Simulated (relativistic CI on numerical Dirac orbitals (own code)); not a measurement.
**Line list: Forbidden lines, Fr⁸¹⁺**

Computed by Dirac-Coulomb-Breit CI, KLI orbitals optimised for each configuration, model QED, unscaled Slater integrals (own radial code, finite nucleus).

Configuration list (outside the closed core 1s2): 2s2 2p2, 2s 2p3, 2p4, 2s2 2p 3s, 2p3 3s, 2s2 2p 3p, 2p3 3p, 2s2 2p 3d, 2p3 3d, 2s 2p2 3s, 2s 2p2 3p, 2s 2p2 3d, 2s2 2p 4s, 2s2 2p 4p, 2s2 2p 4d, 2s2 2p 4f. Levels of other configurations are missing.

| λ vac (nm) | Lower | Upper | Type | A (s⁻¹) | log gf |
| --- | --- | --- | --- | --- | --- |
| 0.05830 | 2s2 2p2 3P_0 [1] | 2s2 2p 4f 3F_2 [144] | E2 | 1.64e+13 | -2.38 |
| 0.06784 | 2s2 2p2 3P_1 [2] | 2s2 2p 4f 3D_3 [146] | E2 | 1.44e+13 | -2.16 |
| 0.06791 | 2s2 2p2 1D_2 [3] | 2s2 2p 4f 3G_4 [145] | E2 | 1.69e+13 | -1.98 |
| 0.07202 | 2s2 2p2 3P_1 [2] | 2s 2p2 3d 3D_3 [115] | E2 | 2.09e+13 | -1.94 |
| 0.07211 | 2s 2p3 3P°_2 [4] | 2p3 3d 3F°_4 [129] | E2 | 3.08e+13 | -1.67 |
| 0.07249 | 2s2 2p2 3P_2 [6] | 2s 2p2 3d 3F_4 [192] | E2 | 1.22e+13 | -2.06 |
| 0.07273 | 2s2 2p2 1D_2 [3] | 2s 2p2 3d 5D_4 [105] | E2 | 1.53e+12 | -2.96 |
| 0.07295 | 2s 2p3 3P°_2 [4] | 2p3 3d 3P°_0 [128] | E2 | 3.03e+13 | -2.62 |
| 0.07299 | 2s 2p3 3P°_2 [4] | 2p3 3d 3D°_1 [127] | E2 | 2.76e+13 | -2.18 |
| 0.07301 | 2s 2p3 3P°_2 [4] | 2p3 3d 3F°_3 [126] | E2 | 1.40e+13 | -2.11 |
| 0.07304 | 2s2 2p2 1D_2 [3] | 2s 2p2 3d 3G_3 [100] | E2 | 9.35e+12 | -2.28 |
| 0.07305 | 2s 2p3 3P°_2 [4] | 2p3 3d 3D°_2 [125] | E2 | 2.01e+13 | -2.09 |
| 0.07341 | 2s2 2p2 3P_0 [1] | 2s 2p2 3d 3D_2 [38] | E2 | 2.11e+13 | -2.07 |
| 0.07344 | 2s2 2p2 1D_2 [3] | 2s 2p2 3d 3G_4 [89] | E2 | 2.00e+13 | -1.84 |
| 0.07349 | 2s 2p3 1P°_1 [5] | 2p3 3d 3F°_3 [126] | E2 | 1.60e+13 | -2.04 |
| 0.07353 | 2s 2p3 1P°_1 [5] | 2p3 3d 3D°_2 [125] | E2 | 1.01e+13 | -2.39 |
| 0.07512 | 2s2 2p2 1D_2 [3] | 2s2 2p 3p 3P_2 [67] | E2 | 3.57e+12 | -2.82 |
| 0.07522 | 2s2 2p2 3P_1 [2] | 2s2 2p 3p 3D_3 [65] | E2 | 3.04e+12 | -2.74 |
| 0.07526 | 2s 2p3 5S°_2 [8] | 2s 2p2 3p 5D°_4 [171] | E2 | 3.43e+12 | -2.58 |
| 0.07529 | 2s2 2p2 1D_2 [3] | 2s2 2p 3p 1P_1 [66] | E2 | 4.44e+12 | -2.95 |
| 0.07530 | 2s2 2p2 1D_2 [3] | 2s2 2p 3p 3D_3 [65] | E2 | 2.05e+12 | -2.91 |
| 0.07546 | 2s2 2p2 3P_0 [1] | 2s2 2p 3p 3D_2 [29] | E2 | 4.07e+12 | -2.76 |
| 0.07556 | 2s 2p3 3P°_2 [4] | 2s2 2p 3d 3F°_4 [78] | E2 | 2.68e+12 | -2.69 |
| 0.07567 | 2s 2p3 3P°_2 [4] | 2s 2p2 3p 3F°_4 [76] | E2 | 1.81e+12 | -2.85 |
| 0.09260 | 2s2 2p2 3P_2 [6] | 2s2 2p 3p 3D_3 [65] | E2 | 3.13e+12 | -2.55 |
| 0.09269 | 2s2 2p2 1D_2 [3] | 2s2 2p 3p 3D_2 [29] | E2 | 2.76e+12 | -2.75 |
| 0.09289 | 2s 2p3 5S°_2 [8] | 2s 2p2 3p 5D°_3 [73] | E2 | 2.53e+12 | -2.64 |
| 0.09912 | 2s2 2p2 3P_2 [6] | 2s2 2p 3p 3D_2 [44] | E2 | 5.41e+12 | -2.40 |
| 0.09945 | 2s2 2p2 3P_1 [2] | 2s2 2p 3p 3D_1 [23] | E2 | 3.86e+12 | -2.76 |
| 0.09960 | 2s2 2p2 1D_2 [3] | 2s2 2p 3p 3D_1 [23] | E2 | 3.87e+12 | -2.76 |

Terms are leading LS components. Brackets give the number of a level in order of energy, since labels repeat. The list gives strong lines, with weight on those to low levels, among the lowest 200 of 274 levels, so that lines to higher ones, which can be the strongest, are missing. Levels whose partners in the same complex of configurations lie outside the list can be far off, and so can their lines. Rates are taken at the computed energies, electric ones in the length gauge.

At this charge energies of transitions that change n are usually good to better than 1 %, and those within a shell (Δn = 0) to a few per cent.

LS names give the leading component of a level, which can be under half, so a name can repeat, a term be missing and a line seem to break the LS rules.

Timing: the calculation behind this took 0.79 s on one thread (processor not recorded).
